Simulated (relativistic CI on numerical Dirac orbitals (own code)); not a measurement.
Line list: Electric-dipole lines, Es LXXVI

Calculated at this level of theory: Dirac-Coulomb-Breit CI, separate exchange-only KLI orbitals for each configuration, model QED (radiative potential, 1s self-energy scaled to tabulated hydrogen-like ionisation energies), unscaled Slater integrals (own radial code, finite nucleus).

CI space (outside the closed core [Ne]): 3s2 3p6 3d6, 3s2 3p5 3d7, 3s2 3p4 3d8, 3s 3p6 3d7, 3p6 3d8, 3s 3p5 3d8, 3s2 3p6 3d5 4s, 3s2 3p6 3d5 4p, 3s2 3p4 3d7 4s, 3s2 3p6 3d5 4d, 3s2 3p5 3d6 4s, 3s2 3p6 3d5 4f, 3s2 3p6 3d4 4s2, 3s 3p6 3d6 4s, 3s2 3p6 3d5 5s, 3s2 3p5 3d5 4s2. Levels of other configurations are missing.

```csv
λ vac (nm),Lower,Upper,A (s⁻¹),E lower (10³ cm⁻¹),E upper (10³ cm⁻¹)
0.63148,3s2 3p6 3d6 3H_4 [18],3s2 3p5 3d7 3F°_4 [167],1.89e+13,4436.2,20271.9
0.63330,3s2 3p6 3d6 3H_5 [20],3s2 3p5 3d7 3F°_4 [167],3.00e+13,4481.5,20271.9
0.63338,3s2 3p6 3d6 1I_6 [21],3s2 3p5 3d7 3G°_5 [169],4.43e+13,4506.2,20294.6
0.63670,3s2 3p6 3d6 1G_4 [24],3s2 3p5 3d7 3D°_3 [170],3.38e+13,4604.9,20311.0
0.63815,3s2 3p6 3d6 1G_4 [42],3s2 3p5 3d7 1G°_4 [189],4.73e+13,6804.4,22474.8
0.63882,3s2 3p6 3d6 1G_4 [42],3s2 3p5 3d7 3F°_3 [188],4.12e+13,6804.4,22458.3
0.63895,3s2 3p6 3d6 3D_3 [10],3s2 3p5 3d7 3D°_2 [153],2.99e+13,2361.9,18012.7
0.63936,3s2 3p6 3d6 3H_6 [7],3s2 3p5 3d7 3G°_5 [151],4.29e+13,2237.3,17877.9
0.63972,3s2 3p6 3d6 3G_5 [8],3s2 3p5 3d7 3G°_5 [151],1.89e+13,2246.1,17877.9
0.64098,3s2 3p6 3d6 5D_4 [4],3s2 3p5 3d7 3F°_4 [149],2.07e+13,2162.4,17763.6
0.64113,3s2 3p6 3d6 5D_3 [5],3s2 3p5 3d7 3F°_4 [149],1.72e+13,2166.2,17763.6
0.64120,3s2 3p6 3d6 1G_4 [12],3s2 3p5 3d7 3F°_3 [156],4.08e+13,2532.2,18127.8
0.64443,3s2 3p6 3d6 3G_5 [8],3s2 3p5 3d7 3F°_4 [149],1.71e+13,2246.1,17763.6
0.64706,3s2 3p6 3d6 3F_4 [27],3s2 3p5 3d7 3G°_5 [169],1.73e+13,4840.2,20294.6
0.64739,3s2 3p6 3d6 1I_6 [21],3s2 3p5 3d7 3I°_6 [164],2.38e+13,4506.2,19952.9
0.68558,3s2 3p5 3d7 5G°_6 [30],3s 3p6 3d7 5F_5 [174],4.31e+13,6031.4,20617.6
0.68591,3s2 3p5 3d7 3F°_4 [35],3s 3p6 3d7 3D_3 [178],4.17e+13,6361.0,20940.1
0.68611,3s2 3p5 3d7 3H°_6 [47],3s 3p6 3d7 5F_5 [194],3.54e+13,8316.6,22891.6
0.68695,3s2 3p5 3d7 5G°_5 [46],3s 3p6 3d7 5F_4 [193],3.87e+13,8273.0,22830.0
0.68938,3s2 3p5 3d7 3I°_7 [52],3s 3p6 3d7 3H_6 [196],2.47e+13,8476.8,22982.7
0.69140,3s2 3p5 3d7 3G°_5 [31],3s 3p6 3d7 5F_5 [174],1.97e+13,6154.2,20617.6
0.69920,3s2 3p5 3d7 3F°_4 [37],3s 3p6 3d7 3F_4 [177],2.33e+13,6568.4,20870.5
1.4730,3s2 3p6 3d6 3P_2 [2],3s2 3p5 3d7 3P°_1 [44],4.62e+12,104.4,6893.1
1.4821,3s2 3p6 3d6 5D_4 [4],3s2 3p5 3d7 3F°_3 [68],2.81e+12,2162.4,8909.5
1.4856,3s2 3p6 3d6 5D_3 [5],3s2 3p5 3d7 5D°_2 [67],3.61e+12,2166.2,8897.7
1.4876,3s2 3p6 3d6 3F_4 [1],3s2 3p5 3d7 3D°_3 [40],6.77e+12,0.0,6722.4
1.4888,3s2 3p6 3d6 5D_4 [4],3s2 3p5 3d7 3G°_3 [66],3.41e+12,2162.4,8879.0
1.4915,3s2 3p6 3d6 3G_5 [8],3s2 3p5 3d7 3F°_4 [70],5.94e+12,2246.1,8950.8
1.4919,3s2 3p6 3d6 3H_6 [7],3s2 3p5 3d7 3G°_5 [69],5.96e+12,2237.3,8939.9
1.5048,3s2 3p6 3d6 3H_4 [18],3s2 3p5 3d7 3G°_3 [94],4.37e+12,4436.2,11081.8
1.5146,3s2 3p6 3d6 3F_3 [13],3s2 3p5 3d7 3D°_2 [80],4.28e+12,2557.3,9159.6
1.5178,3s2 3p6 3d6 1I_6 [21],3s2 3p5 3d7 1H°_5 [95],5.54e+12,4506.2,11094.7
1.5203,3s2 3p6 3d6 3F_4 [27],3s2 3p5 3d7 3D°_3 [101],5.18e+12,4840.2,11417.9
1.5210,3s2 3p6 3d6 1G_4 [12],3s2 3p5 3d7 3F°_3 [78],4.10e+12,2532.2,9107.0
1.5219,3s2 3p6 3d6 3H_5 [20],3s2 3p5 3d7 3G°_4 [93],4.43e+12,4481.5,11052.4
1.5224,3s2 3p6 3d6 3F_4 [1],3s2 3p5 3d7 3F°_4 [37],5.46e+12,0.0,6568.4
1.5394,3s2 3p6 3d6 1G_4 [12],3s2 3p5 3d7 1G°_4 [72],2.72e+12,2532.2,9028.2
1.5423,3s2 3p6 3d6 3P_2 [2],3s2 3p5 3d7 3D°_3 [38],1.75e+12,104.4,6588.3
1.5431,3s2 3p5 3d7 3F°_4 [37],3s2 3p4 3d8 3F_4 [111],6.27e+12,6568.4,13048.8
1.5517,3s2 3p6 3d6 5D_3 [5],3s2 3p5 3d7 3D°_3 [57],3.39e+12,2166.2,8610.9
1.5584,3s2 3p6 3d6 3H_6 [7],3s2 3p5 3d7 3H°_6 [61],3.36e+12,2237.3,8654.0
1.5612,3s2 3p6 3d6 5D_4 [4],3s2 3p5 3d7 3F°_4 [55],2.21e+12,2162.4,8567.7
1.5629,3s2 3p6 3d6 3P_2 [2],3s2 3p5 3d7 3P°_2 [36],2.99e+12,104.4,6502.9
1.5790,3s2 3p6 3d6 3G_5 [8],3s2 3p5 3d7 3H°_5 [56],1.78e+12,2246.1,8579.3
1.6249,3s2 3p6 3d6 3F_4 [1],3s2 3p5 3d7 3G°_5 [31],9.66e+11,0.0,6154.2
```

Terms are leading LS components. Brackets give the number of a level in order of energy, since labels repeat. The list gives strong lines, with weight on those to low levels, without lines whose two gauges differ by over a factor of 2.5, among the lowest 200 of 2758 levels, so that lines to higher ones, which can be the strongest, are missing. Levels whose partners in the same complex of configurations lie outside the list can be far off, and so can their lines. Rates are taken at the computed energies, electric ones in the length gauge.

At this charge energies of transitions that change n are usually good to better than 1 %, and those within a shell (Δn = 0) to a few per cent.

LS names give the leading component of a level, which can be under half, so a name can repeat, a term be missing and a line seem to break the LS rules.

Timing: the calculation behind this took 1.1 s on one thread (processor not recorded).
